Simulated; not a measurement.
Reaction (cleavage of the Si–B bond): `B[Si](C)(O)F` + H₂S → `C[Si](O)(F)S` + BH₃

Calculated with an electronic-structure code (gas phase, PBE0-D4/def2-TZVP geometries, no zero-point term in ΔE). CCSD(T)/CBS adds triple-zeta CCSD(T) − MP2 to the extrapolated MP2 energy (def2 sets, frozen cores). This one scheme is used for every species. Functionals use def2-TZVPP. B3LYP here is the variant with VWN-RPA as its local correlation; programs differ in this. HSE06 is defined as in plane-wave codes. One conformer a species, not always the lowest.

```json
{"level": "LDA (SPW92)", "ΔE (kJ/mol)": "-85.4", "difference from CCSD(T)/CBS": "6.7"}
{"level": "PBE-D4", "ΔE (kJ/mol)": "-86.4", "difference from CCSD(T)/CBS": "5.7"}
{"level": "revPBE-D4", "ΔE (kJ/mol)": "-89.0", "difference from CCSD(T)/CBS": "3.1"}
{"level": "BLYP-D4", "ΔE (kJ/mol)": "-88.9", "difference from CCSD(T)/CBS": "3.2"}
{"level": "r2SCAN-D4", "ΔE (kJ/mol)": "-94.9", "difference from CCSD(T)/CBS": "-2.8"}
{"level": "B97M-V", "ΔE (kJ/mol)": "-92.5", "difference from CCSD(T)/CBS": "-0.4"}
{"level": "PBE0-D4", "ΔE (kJ/mol)": "-90.0", "difference from CCSD(T)/CBS": "2.1"}
{"level": "B3LYP-D4", "ΔE (kJ/mol)": "-91.3", "difference from CCSD(T)/CBS": "0.8"}
{"level": "r2SCAN0-D4", "ΔE (kJ/mol)": "-96.3", "difference from CCSD(T)/CBS": "-4.2"}
{"level": "HSE06-D4", "ΔE (kJ/mol)": "-90.0", "difference from CCSD(T)/CBS": "2.1"}
{"level": "CAM-B3LYP-D4", "ΔE (kJ/mol)": "-90.4", "difference from CCSD(T)/CBS": "1.7"}
{"level": "ωB97X-V", "ΔE (kJ/mol)": "-90.6", "difference from CCSD(T)/CBS": "1.5"}
{"level": "ωB97M-V", "ΔE (kJ/mol)": "-95.7", "difference from CCSD(T)/CBS": "-3.6"}
{"level": "B2PLYP", "ΔE (kJ/mol)": "-92.2", "difference from CCSD(T)/CBS": "-0.1"}
{"level": "PBE-QIDH", "ΔE (kJ/mol)": "-95.0", "difference from CCSD(T)/CBS": "-2.9"}
{"level": "PBE", "ΔE (kJ/mol)": "-83.6", "difference from CCSD(T)/CBS": "8.5"}
{"level": "revPBE", "ΔE (kJ/mol)": "-82.2", "difference from CCSD(T)/CBS": "9.9"}
{"level": "BLYP", "ΔE (kJ/mol)": "-82.8", "difference from CCSD(T)/CBS": "9.3"}
{"level": "r2SCAN", "ΔE (kJ/mol)": "-94.4", "difference from CCSD(T)/CBS": "-2.3"}
{"level": "PBE0", "ΔE (kJ/mol)": "-87.6", "difference from CCSD(T)/CBS": "4.5"}
{"level": "B3LYP", "ΔE (kJ/mol)": "-86.5", "difference from CCSD(T)/CBS": "5.6"}
{"level": "r2SCANh", "ΔE (kJ/mol)": "-95.0", "difference from CCSD(T)/CBS": "-2.9"}
{"level": "r2SCAN0", "ΔE (kJ/mol)": "-95.6", "difference from CCSD(T)/CBS": "-3.5"}
{"level": "HSE06", "ΔE (kJ/mol)": "-87.7", "difference from CCSD(T)/CBS": "4.4"}
{"level": "BHLYP", "ΔE (kJ/mol)": "-91.0", "difference from CCSD(T)/CBS": "1.1"}
{"level": "CAM-B3LYP", "ΔE (kJ/mol)": "-87.9", "difference from CCSD(T)/CBS": "4.2"}
{"level": "LC-ωPBE", "ΔE (kJ/mol)": "-87.9", "difference from CCSD(T)/CBS": "4.2"}
{"level": "RPA@PBE/def2-TZVPP", "ΔE (kJ/mol)": "-85.5", "difference from CCSD(T)/CBS": "6.6"}
{"level": "HF/def2-SVP", "ΔE (kJ/mol)": "-87.7", "difference from CCSD(T)/CBS": "4.4"}
{"level": "CCSD/def2-SVP", "ΔE (kJ/mol)": "-82.4", "difference from CCSD(T)/CBS": "9.7"}
{"level": "CCSD(T)/def2-SVP", "ΔE (kJ/mol)": "-82.9", "difference from CCSD(T)/CBS": "9.2"}
{"level": "MP2/def2-TZVPP", "ΔE (kJ/mol)": "-100.6", "difference from CCSD(T)/CBS": "-8.5"}
{"level": "SCS-MP2/def2-TZVPP", "ΔE (kJ/mol)": "-96.1", "difference from CCSD(T)/CBS": "-4.0"}
{"level": "CCSD(T)/def2-TZVPP", "ΔE (kJ/mol)": "-89.8", "difference from CCSD(T)/CBS": "2.3"}
{"level": "HF/def2-QZVPP", "ΔE (kJ/mol)": "-93.3", "difference from CCSD(T)/CBS": "-1.2"}
{"level": "MP2/def2-QZVPP", "ΔE (kJ/mol)": "-101.8", "difference from CCSD(T)/CBS": "-9.7"}
{"level": "SCS-MP2/def2-QZVPP", "ΔE (kJ/mol)": "-97.3", "difference from CCSD(T)/CBS": "-5.2"}
{"level": "HF/CBS(def2)", "ΔE (kJ/mol)": "-93.3", "difference from CCSD(T)/CBS": "-1.2"}
{"level": "MP2/CBS(def2)", "ΔE (kJ/mol)": "-102.9", "difference from CCSD(T)/CBS": "-10.8"}
{"level": "CCSD/CBS(def2)", "ΔE (kJ/mol)": "-90.6", "difference from CCSD(T)/CBS": "1.5"}
{"level": "CCSD(T)/CBS", "ΔE (kJ/mol)": "-92.1", "difference from CCSD(T)/CBS": "0"}
```

Largest T1 diagnostic among the species: 0.011.

Leaving LDA and LC-ωPBE aside and taking each functional with its dispersion term where it has one, the values spread over 10.0 kJ/mol, from r2SCAN0-D4 to PBE-D4. The D4 term adds −4.7 kJ/mol with B3LYP and −2.4 kJ/mol with PBE0; it sums over pairs of atoms, weighted by their polarisabilities, and B3LYP, whose exchange is more repulsive, gets the larger term. From PBE to PBE0 (25 % exact exchange), in def2-TZVPP and without D4, ΔE moves by −4.0 kJ/mol.

CCSD(T)/CBS has its own doubt, a few kJ/mol and more with outer-core shells, so smaller differences from it don't rank the levels.

Wall-clock times of runs on species here (3 to 11 atoms): HSE06-D4/def2-TZVPP single point, 0.45 s on 2 threads; PBE0-D4/def2-TZVPP single point (4 runs), 0.25 to 3.1 s each on 2 to 4 threads; B3LYP-D4/def2-TZVPP single point (4 runs), 0.25 to 4.7 s each on 2 to 4 threads; wB97X-V/def2-TZVPP single point (4 runs), 0.45 to 8 s each on 2 to 4 threads; CCSD(T)/def2-QZVPP single point (2 runs), 4.6 to 8 s each on 2 threads; CCSD(T)/def2-TZVPP single point (4 runs), 0.3 s to 2.6 min each on 2 to 4 threads. The processor was Arm Neoverse V1 (where recorded). Some hosts were shared, so the times are rough. The program was a development build.
